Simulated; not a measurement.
Reactions of C$_{2}$H$_{4}$OSi, SMILES `C#CO[SiH3]`.

Gas-phase electronic energies from the program, PBE0-D4/def2-TZVP geometries. CCSD(T)/CBS adds triple-zeta CCSD(T) − MP2 to the extrapolated MP2 energy (def2 sets, frozen cores). This one scheme is used for every species. def2 core potentials past Kr. For Sn outer-core shells are correlated without core-valence functions, which leaves a few kJ/mol of doubt a bond. One conformer a species, not always the lowest.

```
                                                              reaction  CCSD(T)/CBS(def2) (kcal/mol)
`C#CO[SiH3]` + `[CH3][AlH][SiH3]` → `[CH3][Al]([SiH3])[SiH3]` + `C#CO`                          19.2
              `C#CO[SiH3]` + `[OH][SnH3]` → `[SiH3][O][SnH3]` + `C#CO`                          -3.9
                   `C#CO[SiH3]` + `CC(C)C` → `C#CC(C)(C)C` + `O[SiH3]`                         -20.0
                               `C#CO[SiH3]` + H–F → `F[SiH3]` + `C#CO`                             ?
                         `C#CO[SiH3]` + `C#CS` → `C#CS[SiH3]` + `C#CO`                           7.2
                     `C#CO[SiH3]` + `N=CBO` → `N=C([SiH3])BO` + `C#CO`                             ?
                 `C#CO[SiH3]` + `COC(=O)O` → `C#COC(=O)OC` + `O[SiH3]`                           7.5
                   `C#CO[SiH3]` + `C=C(N)S` → `C=C(N)S[SiH3]` + `C#CO`                           6.7
```

Problem. Fill in the missing values. (Estimate.)

Solution. The program gave: `C#CO[SiH3]` + H–F → `F[SiH3]` + `C#CO`: -8.5 kcal/mol; `C#CO[SiH3]` + `N=CBO` → `N=C([SiH3])BO` + `C#CO`: +26.9 kcal/mol.

Largest T1 diagnostic: 0.014, for `C#COC(=O)OC`.

Wall times of runs on species here (2 to 16 atoms): PBE0-D4/def2-TZVP relaxation (19 runs), 0.76 to 29 s each on 2 to 4 threads, plus one NVIDIA H100 GPU for 2 of the runs; PBE0-D4/def2-TZVP vibrational analysis (19 runs), 1.2 s to 3 min each on 2 to 4 threads, plus one NVIDIA H100 GPU for 2 of the runs. They ran on various AMD EPYC, Arm Neoverse and Intel Xeon processors (where recorded). Some hosts and some GPUs were shared, so the times are rough. The program was a development build.
